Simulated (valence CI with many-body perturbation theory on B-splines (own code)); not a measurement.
Ds CV: calculated level list

Level of theory: valence CI with perturbative core correlation (CI+MBPT): four valence electrons over a frozen Dirac-Fock core [He], a basis of 9 s, 9 p, 8 d, 6 f, 3 g, 1 h functions for each j, with the one-electron correlation potential Σ1, the two-electron term Σ2, the three-electron term Σ3, Breit, model QED; selected CI, second order for the rest, scaled by the run's own slope (own B-spline code, finite nucleus).

No measured spectrum was set against this ion. As an estimate, large intervals hold to a few tenths of a per cent, small ones and those within an open d or f shell to about a per cent.

Levels 1 to 39 of 39, with energies above the lowest level, (2s^2 2p1/2^2) J=0. "Leading %" is the weight of the configuration and term that name the level; weights of strongly mixed levels are sums over their largest components and can fall short, so below about 35 % the name and the second component can differ from the true leading terms, or belong to a minority configuration. In the jj column 3d3/2^4 stands for four electrons in 3d with j = 3/2. Lifetimes count E1, E2, E3, M1 and M2 decay at the calculated energies, and are blank where another channel may lead or the interval is too uncertain; long ones can be off by a factor of two.

```tsv
No.	Configuration	Term	J	E (× 10³ cm⁻¹)	Leading %	g	Lifetime	Leading jj
1	2s²2p²	³P	0	0.00	67			2s^2 2p1/2^2 (100 %)
2	2s²2p²	³P	1	81757	100	1.430	187 fs	2s^2 2p1/2 2p3/2 (100 %)
3	2s²2p²	¹D	2	81835	66	1.072	5.62 ps	2s^2 2p1/2 2p3/2 (100 %)
4	2s2p³	³P°	2	86194	50	1.412	9.12 ps	2s 2p1/2^2 2p3/2 (100 %)
5	2s2p³	¹P°	1	87495	33	1.090	1.00 fs	2s 2p1/2^2 2p3/2 (100 %)
6	2s²2p²	³P	2	164550	66	1.248	55.6 fs	2s^2 2p3/2^2 (99 %)
7	2s²2p²	¹S	0	165500	66		54.0 fs	2s^2 2p3/2^2 (99 %)
8	2s2p³	⁵S°	2	167800	51	1.504	3.96 fs	2s 2p1/2 2p3/2^2 (100 %)
9	2s2p³	³D°	3	168100	100	1.234	4.20 fs	2s 2p1/2 2p3/2^2 (100 %)
10	2s2p³	³P°	0	169340	100		1.31 fs	2s 2p1/2 2p3/2^2 (100 %)
11	2s2p³	¹D°	2	169600	74	0.988	668 as	2s 2p1/2 2p3/2^2 (100 %)
12	2s2p³	³S°	1	169630	52	1.269	674 as	2s 2p1/2 2p3/2^2 (100 %)
13	2s2p³	³P°	1	169660	63	1.207	1.21 fs	2s 2p1/2 2p3/2^2 (100 %)
14	2p⁴	³P	2	174320	66	1.252	682 as	2p1/2^2 2p3/2^2 (99 %)
15	2p⁴	¹S	0	175270	66		659 as	2p1/2^2 2p3/2^2 (99 %)
16	2s²2p3s	³P°	0	233110	100		494 as	2s^2 2p1/2 3s (100 %)
17	2s²2p3s	³P°	1	233130	67	1.240	433 as	2s^2 2p1/2 3s (100 %)
18	2s²2p3p	³D	1	234280	74	0.571	30.5 fs	2s^2 2p1/2 3p1/2 (100 %)
19	2s²2p3p	³P	0	235220	66		14.2 fs	2s^2 2p1/2 3p1/2 (98 %)
20	2s2p²3s	⁵P	1	237320	38	1.918	493 as	2s 2p1/2^2 3s (100 %)
21	2s2p²3s	³P	0	238020	66		519 as	2s 2p1/2^2 3s (98 %)
22	2s2p²3p	³P°	1	238660	33	1.250	281 as	2s 2p1/2^2 3p1/2 (100 %)
23	2s2p²3p	³P°	0	238730	55		25.1 fs	2s 2p1/2^2 3p1/2 (100 %)
24	2s2p³	³P°	2	251600	50	1.399	1.33 fs	2s 2p3/2^3 (100 %)
25	2s2p³	¹P°	1	252890	34	1.099	558 as	2s 2p3/2^3 (100 %)
26	2p⁴	³P	1	256740	100	1.430	444 as	2p1/2 2p3/2^3 (100 %)
27	2p⁴	¹D	2	256820	67	1.069	448 as	2p1/2 2p3/2^3 (100 %)
28	2s²2p3p	³D	2	258820	50	1.106	6.42 fs	2s^2 2p1/2 3p3/2 (100 %)
29	2s²2p3p	³P	1	258850	50	1.488	6.94 fs	2s^2 2p1/2 3p3/2 (100 %)
30	2s²2p3d	³F°	2	259680	75	0.704	702 as	2s^2 2p1/2 3d3/2 (100 %)
31	2s²2p3d	³D°	1	259900	50	0.820	76.4 as	2s^2 2p1/2 3d3/2 (100 %)
32	2s2p²3p	³P°	2	263050	38	1.444	5.58 fs	2s 2p1/2^2 3p3/2 (99 %)
33	2s2p²3p	³D°	1	263180	28	1.148	655 as	2s 2p1/2^2 3p3/2 (100 %)
34	2s2p²3d	³D	1	263930	49	0.480	731 as	2s 2p1/2^2 3d3/2 (100 %)
35	2s2p²3d	³D	2	263940	30	1.047	637 as	2s 2p1/2^2 3d3/2 (100 %)
36	2s²2p3d	³F°	3	264810	45	1.061	127 as	2s^2 2p1/2 3d5/2 (100 %)
37	2s²2p3d	³P°	2	264810	48	1.273	126 as	2s^2 2p1/2 3d5/2 (100 %)
38	2s2p²3d	³D	3	268930	40	1.287	127 as	2s 2p1/2^2 3d5/2 (100 %)
39	2s2p²3d	³D	2	269130	27	1.043	125 as	2s 2p1/2^2 3d5/2 (100 %)
```

The ionisation energy to 2s²2p ²P°1/2 of the next ion comes out as 49822 eV (NIST: 49800 ± 600 eV (theoretical)). All 39 levels together are meant to be complete up to 270290 × 10³ cm⁻¹.

The run behind this took 27 s on one thread of Arm Neoverse N1. The host was shared, so the time is rough.
